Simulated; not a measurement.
Al(PMe2H)H3 (C2H10AlP), relaxed as a singlet with RKS PBE-D4/def2-SVP, starting from the GFN2-xTB geometry. Force threshold 0.02 eV/Å.

Start:

```xyz
14

Al   -1.126    1.851    0.168
P     0.459    0.104   -0.622
C     1.481   -0.307    0.838
C    -0.670   -1.329   -0.730
H     1.361   -0.258   -1.624
H     2.337    0.363    0.878
H     1.823   -1.340    0.811
H     0.871   -0.142    1.726
H    -1.432   -1.206    0.042
H    -1.162   -1.326   -1.702
H    -0.143   -2.271   -0.585
H    -1.494    0.989    1.443
H    -2.142    1.809   -1.025
H    -0.163    3.065    0.380
```

Q: Estimate the energy that the relaxation releases and the steps that it takes.

A: 0.30 eV, in 9 steps; 9.5 s on 4 threads of Arm Neoverse V1 on a shared host. No frequencies were taken in this run, so the end may be a saddle point.

Q: Does the start keep its bonding?

A: By distances, no bond broke or formed. The bond that changes most is Al1–H14, from 1.56 to 1.61 Å (atoms count from 1).

Q: Predict the relaxed structure.

A: 
```tsv
atom	x (Å)	y (Å)	z (Å)
Al1	-1.103	2.002	0.081
P2	0.304	0.038	-0.437
C3	1.507	-0.374	0.894
C4	-0.670	-1.502	-0.700
H5	1.142	0.059	-1.598
H6	2.214	0.470	1.013
H7	2.069	-1.304	0.679
H8	0.946	-0.488	1.843
H9	-1.313	-1.660	0.188
H10	-1.328	-1.363	-1.580
H11	-0.023	-2.387	-0.854
H12	-1.703	1.331	1.432
H13	-2.061	2.030	-1.219
H14	0.020	3.148	0.257
```
Bond lengths: 2 × C–P 1.84 Å; 1 × Al–P 2.47 Å; 6 × C–H 1.11 Å; 3 × Al–H 1.61 to 1.62 Å; 1 × H–P 1.43 Å.
